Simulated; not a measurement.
Reactions of C$_{3}$H$_{9}$BO (`CCCBO`).

Computed with an electronic-structure code on PBE0-D4/def2-TZVP structures; ΔE is electronic, products minus reactants. CCSD(T)/CBS adds triple-zeta CCSD(T) − MP2 to the extrapolated MP2 energy (def2 sets, frozen cores). This one scheme is used for every species, atoms too. Open shells (•) are unrestricted, without spin–orbit coupling. Spin–orbit coupling would lower the free atoms: a little for B, C, O. def2 core potentials past Kr. For Te outer-core shells are correlated without core-valence functions, so the limit isn't a true one: a few kJ/mol of doubt a bond, and 10 to 20 or more in all where bonds break to atoms. One conformer a species, not always the lowest. Close contacts that the SMILES don't draw, and that count in the energies: O···B 1.66 Å in `BC(C)(C)O`; O···B 1.67 Å in `BC(O)CC`.

(1) Order these by ΔE at CCSD(T)/CBS, lowest first. (Estimate.)
A. `CCCBO` + `CCO` → `CCOBO` + `CCC`
B. `CCCBO` → `[CH2]` (triplet) + `CCBO`
C. `CCCBO` + HCl → `OBCCCl` + CH₄
D. `CCCBO` → `CBOCC`
E. `CCCBO` → `BC(C)(C)O`
F. `CCCBO` → B• + 3 C• + 9 H• + O•
G. `CCCBO` → `BC(O)CC`
H. `CCCBO` + H₂Te → `OB[TeH]` + `CCC`

Largest T1 diagnostic: 0.014, for B•.

Results:

(1) A (-33.4 kcal/mol), H (-11.7 kcal/mol), C (+1.6 kcal/mol), D (+6.9 kcal/mol), E (+49.1 kcal/mol), G (+53.5 kcal/mol), B (+105.3 kcal/mol), F (+1328.3 kcal/mol).

Wall-clock times of runs on species here (2 to 14 atoms): PBE0-D4/def2-TZVP relaxation (14 runs), 0.65 to 80 s each; PBE0-D4/def2-TZVP vibrational analysis (10 runs), 1.5 s to 5 min each. They ran on 2 to 4 threads of various AMD EPYC, Arm Neoverse and Intel Xeon processors (where recorded). Some hosts were shared, and the program was a development build.
